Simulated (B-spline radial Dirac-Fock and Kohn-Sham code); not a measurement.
# Form factor and incoherent scattering function of No⁴⁷⁺

System: the No⁴⁷⁺ ion, configuration [Kr] 4d10 4f9.

These are calculated numbers from an atomic code on a B-spline grid; the model is relativistic Hartree-Fock (Dirac-Fock) wave functions, averaged over the configuration. f₀ is the Fourier transform of the spherical electron density, S the Waller-Hartree incoherent function, and s = sin θ/λ.

| s (Å⁻¹) | f₀ | S |
| --- | --- | --- |
| 0 | 55.000 | 0.000 |
| 0.07 | 54.901 | 0.071 |
| 0.08 | 54.871 | 0.093 |
| 0.1 | 54.798 | 0.145 |
| 0.12 | 54.710 | 0.209 |
| 0.15 | 54.548 | 0.326 |
| 0.18 | 54.350 | 0.467 |
| 0.22 | 54.034 | 0.694 |
| 0.27 | 53.554 | 1.036 |
| 0.32 | 52.985 | 1.439 |
| 0.39 | 52.045 | 2.100 |
| 0.47 | 50.785 | 2.977 |
| 0.57 | 48.966 | 4.225 |
| 0.69 | 46.492 | 5.887 |
| 0.84 | 43.092 | 8.116 |
| 1.01 | 39.045 | 10.702 |
| 1.23 | 33.882 | 13.951 |
| 1.48 | 28.584 | 17.350 |
| 1.8 | 23.157 | 21.208 |
| 2.17 | 18.843 | 25.120 |
| 2.63 | 15.632 | 29.357 |
| 3.18 | 13.306 | 33.566 |
| 3.85 | 11.062 | 37.482 |

f₀ starts at the number of electrons, 55, and has fallen to half at s ≈ 1.54 Å⁻¹. The sum of ⟨r²⟩ over the electrons is 2.744 bohr².
